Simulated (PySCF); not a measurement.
Molecule: SMILES CCCC[N+](=O)[O-], C4H9NO2.

Geometry:
| atom | x (Å) | y (Å) | z (Å) |
| --- | --- | --- | --- |
| C1 | -1.695 | 0.438 | 0.613 |
| C2 | -0.831 | -0.791 | 0.374 |
| C3 | 0.101 | -0.688 | -0.831 |
| C4 | 1.055 | 0.495 | -0.799 |
| N5 | 1.907 | 0.424 | 0.426 |
| O6 | 1.671 | 1.208 | 1.317 |
| O7 | 2.751 | -0.441 | 0.452 |
| H8 | -2.253 | 0.723 | -0.295 |
| H9 | -1.089 | 1.301 | 0.927 |
| H10 | -2.431 | 0.253 | 1.409 |
| H11 | -0.235 | -1.004 | 1.278 |
| H12 | -1.470 | -1.678 | 0.229 |
| H13 | 0.699 | -1.609 | -0.924 |
| H14 | -0.488 | -0.598 | -1.760 |
| H15 | 0.538 | 1.461 | -0.758 |
| H16 | 1.746 | 0.470 | -1.652 |

Geometry PBE0-D3(BJ)/def2-SVP throughout; GIAO in PySCF 2.14.0 with density-fitted response routines, gas phase, one conformer, non-relativistic; equivalent atoms averaged; functional PBE0.

Task: How do the shifts δ (against TMS, NH3, H2O at the same level) depend on the basis set? (a selection of nuclei; ppm; last column core-seconds on 1 thread of an Arm Neoverse N1, shared host)

Result: 
| basis set | functions | C3 | C2 | C1 | N5 | O6/O7 | H15/H16 | H13/H14 | H11/H12 | H8/H9/H10 | core-s |
| --- | --- | --- | --- | --- | --- | --- | --- | --- | --- | --- | --- |
| pcSseg-0 | 81 | 31.8 | 18.3 | 12.9 | 439.4 | 775.8 | 4.68 | 2.04 | 1.30 | 1.17 | 11 |
| cc-pVDZ | 143 | 31.6 | 20.5 | 12.3 | 397.4 | 632.9 | 4.03 | 1.77 | 1.33 | 0.99 | 24 |
| def2-SVP | 143 | 28.8 | 17.6 | 10.8 | 391.5 | 631.4 | 3.92 | 1.66 | 1.18 | 0.92 | 22 |
| aug-cc-pVDZ | 242 | 31.7 | 20.4 | 11.3 | 389.7 | 613.2 | 4.42 | 2.03 | 1.45 | 1.11 | 53 |
| def2-TZVP | 271 | 32.4 | 20.6 | 11.8 | 416.7 | 653.3 | 4.27 | 1.92 | 1.39 | 1.04 | 64 |

Task: Which nucleus among those listed moves most, in ppm?

Result: O6/O7 (oxygen bonded to N): from 613.2 ppm with aug-cc-pVDZ to 775.8 ppm with pcSseg-0. The smallest spread is 0.25 ppm, at H8/H9/H10. Proton shifts span only some 12 ppm, so a few tenths of a ppm matter as much there as several ppm in carbon.

Task: Taking the largest basis, def2-TZVP (271 functions), as the yardstick, rank the others by their worst heavy-atom deviation.

Result: cc-pVDZ 20.3 ppm (143 functions), def2-SVP 25.3 ppm (143 functions), aug-cc-pVDZ 40.1 ppm (242 functions), pcSseg-0 122.5 ppm (81 functions).

A small basis that lands close on one nucleus may do so by chance; judge by the trend and by all nuclei.
